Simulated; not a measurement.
Reactions of ClFH4Si2, SMILES `F[SiH]([SiH3])Cl`.

Gas-phase electronic energies from the program, PBE0-D4/def2-TZVP geometries. CCSD(T)/CBS is the MP2 limit (def2-TZVPP, def2-QZVPP) plus CCSD(T) − MP2 in def2-TZVPP, frozen cores. This one scheme is used for every species, atoms too. DFT in def2-TZVPP. No spin–orbit coupling; open shells (•) take unrestricted orbitals. Elements past krypton have def2 core potentials. Bonds to Ge, I, Sn are less sure, by a few kJ/mol each and by 10 to 20 or more in all where they break to atoms, as the def2 sets lack core-valence functions. Scalar relativity is left out up to krypton. One conformer a species, not always the lowest.

```tsv
reaction	CCSD(T)/CBS(def2) (kcal/mol)
`F[SiH]([SiH3])Cl` + `C#CC` → `CC#C[SiH3]` + `F[SiH2]Cl`	-10.8
`F[SiH]([SiH3])Cl` + `CC(=N)CI` → `CC(=N)C[SiH3]` + `F[SiH](Cl)I`	-30.0
`F[SiH]([SiH3])Cl` + `C#CCC(C)=O` → `C#CC[SiH](F)Cl` + `CC(=O)[SiH3]`	-2.2
`F[SiH]([SiH3])Cl` + H• → `F[Si]([SiH3])Cl`• + H₂	?
`F[SiH]([SiH3])Cl` + `[SH][GeH3]` → `F[SiH](Cl)[S][GeH3]` + SiH₄	-19.5
`F[SiH]([SiH3])Cl` + `N[SiH]1BN1` → `[SiH3][SiH]1BN1` + `N[SiH](F)Cl`	-5.6
`F[SiH]([SiH3])Cl` + CH₃OH → `CO[SiH]([SiH3])Cl` + H–F	?
`F[SiH]([SiH3])Cl` + HCl → `F[SiH](Cl)Cl` + SiH₄	-25.9
`F[SiH]([SiH3])Cl` + `[OH][GeH2][O][SiH3]` → `[SiH3][O][GeH2][O][SiH3]` + `F[SiH2]Cl`	-25.5
`F[SiH]([SiH3])Cl` + `O[Si]1([SnH3])CO1` → `O[Si](F)([SiH3])Cl` + `[SnH3][SiH]1CO1`	?
```

(1) Fill in the missing values. (An estimate is asked.)

Largest T1 diagnostic: 0.015, for `CC(=O)[SiH3]`.

## Answers

(1) Computed: `F[SiH]([SiH3])Cl` + H• → `F[Si]([SiH3])Cl`• + H₂: -14.3 kcal/mol; `F[SiH]([SiH3])Cl` + CH₃OH → `CO[SiH]([SiH3])Cl` + H–F: +6.7 kcal/mol; `F[SiH]([SiH3])Cl` + `O[Si]1([SnH3])CO1` → `O[Si](F)([SiH3])Cl` + `[SnH3][SiH]1CO1`: -3.9 kcal/mol.

Wall times of runs on species here (2 to 14 atoms): PBE0-D4/def2-TZVPP single point (28 runs), 0.05 to 5.5 s each; MP2/def2-QZVPP single point (21 runs), 7.5 to 54 s each; PBE0-D4/def2-TZVP relaxation (28 runs), 0.15 to 87 s each; PBE0-D4/def2-TZVP vibrational analysis (25 runs), 0.15 s to 3.2 min each. They ran on 2 to 8 threads of various AMD EPYC, Arm Neoverse and Intel Xeon processors (where recorded). Some hosts were shared with other jobs. The program was a development build.
